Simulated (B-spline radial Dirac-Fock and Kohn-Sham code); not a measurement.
Scattering functions of Th⁺

System: thorium as Th⁺, configuration [Rn] 6d1 7s2, inside a Watson sphere of charge -1 and radius 2.2 Å (a model of the Madelung potential; inside it an electron's potential energy is raised by 6.5 eV).

Method: Dirac-Fock densities. Computed with a radial finite-basis atomic code. f₀ is the Fourier transform of the spherical electron density, S the Waller-Hartree incoherent function, and s = sin θ/λ. The electron scattering factor follows from the Mott-Bethe formula f_e = 0.023934 Å⁻¹·(Z − f₀)/s².

| s (Å⁻¹) | f₀ | S | f_e (Å) |
| --- | --- | --- | --- |
| 0 | 89.000 | 0.000 | – |
| 0.05 | 87.329 | 2.057 | 25.572 |
| 0.1 | 83.535 | 5.380 | 15.474 |
| 0.15 | 79.232 | 8.470 | 11.454 |
| 0.2 | 74.968 | 11.473 | 8.994 |
| 0.25 | 70.864 | 14.334 | 7.328 |
| 0.3 | 67.001 | 17.067 | 6.116 |
| 0.35 | 63.427 | 19.615 | 5.192 |
| 0.4 | 60.141 | 21.916 | 4.467 |
| 0.45 | 57.110 | 23.995 | 3.887 |
| 0.5 | 54.295 | 25.934 | 3.418 |
| 0.6 | 49.197 | 29.617 | 2.713 |
| 0.7 | 44.715 | 33.108 | 2.212 |
| 0.8 | 40.800 | 36.359 | 1.840 |
| 0.9 | 37.396 | 39.340 | 1.554 |
| 1 | 34.415 | 42.028 | 1.330 |
| 1.1 | 31.769 | 44.418 | 1.152 |
| 1.2 | 29.385 | 46.538 | 1.007 |
| 1.4 | 25.241 | 50.199 | 0.791 |
| 1.6 | 21.844 | 53.402 | 0.637 |
| 1.8 | 19.169 | 56.322 | 0.523 |
| 2 | 17.147 | 59.019 | 0.436 |
| 2.5 | 14.016 | 64.861 | 0.291 |
| 3 | 11.981 | 69.326 | 0.207 |
| 3.5 | 10.126 | 72.572 | 0.156 |
| 4 | 8.444 | 75.000 | 0.122 |
| 5 | 6.114 | 78.491 | 0.080 |
| 6 | 4.980 | 80.919 | 0.057 |

f₀ starts at the number of electrons, 89, and has fallen to half at s ≈ 0.71 Å⁻¹. The sum of ⟨r²⟩ over the electrons is 98.66 bohr². For an ion f_e diverges as s goes to zero, because of the net charge.
